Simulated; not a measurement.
Question: These are the eigenvalues of the occupied orbitals of an atom or ion with whole-number occupations (eV). Calculated with a radial shooting solver on a logarithmic mesh with Libxc functionals: scalar-relativistic Kohn-Sham, PBE, spin-polarised, spherical densities, finite nucleus; Fermi nuclear charge, rms radius of each element as measured or else 0.836 A^(1/3) + 0.57 fm.

| orbital | eigenvalue |
|---|---|
| 1s down | -142574.0 |
| 1s up | -142574.0 |
| 2s up | -27562.62 |
| 2s down | -27562.61 |
| 2p up | -22160.62 |
| 2p down | -22160.61 |
| 3s up | -7149.885 |
| 3s down | -7149.603 |
| 3p up | -5678.324 |
| 3p down | -5678.023 |
| 3d up | -4561.251 |
| 3d down | -4561.012 |
| 4s up | -1916.298 |
| 4s down | -1916.120 |
| 4p up | -1437.222 |
| 4p down | -1437.076 |
| 4d up | -1011.609 |
| 4d down | -1011.445 |
| 4f up | -581.2118 |
| 4f down | -580.9454 |
| 5s up | -450.7834 |
| 5s down | -449.9524 |
| 5p up | -297.3184 |
| 5p down | -296.2607 |
| 5d up | -151.7917 |
| 5d down | -150.5735 |
| 6s up | -75.0855 |
| 6s down | -74.0441 |
| 6p up | -39.9841 |
| 6p down | -39.2656 |
| 5f up | -20.2412 |
| 5f down | -19.0942 |

Which element is it, and in what charge state? The configuration may be excited. Open shells, if any, are filled with parallel spins first.

Answer: Z = 100, fermium, charge +2: Fm2+ in [Rn] 5f12. The list shows which subshells hold electrons but not how many an open one holds; the 1s level, -5239.5 hartree, gives Z - s = 102.4 by -(Z - s)^2/2, which with screening and relativity narrows Z to a few neighbours, and the depths of the outer levels then fix element, charge and occupations together.

Cost: the run behind this took 0.24 s of wall time on one thread (processor not recorded).
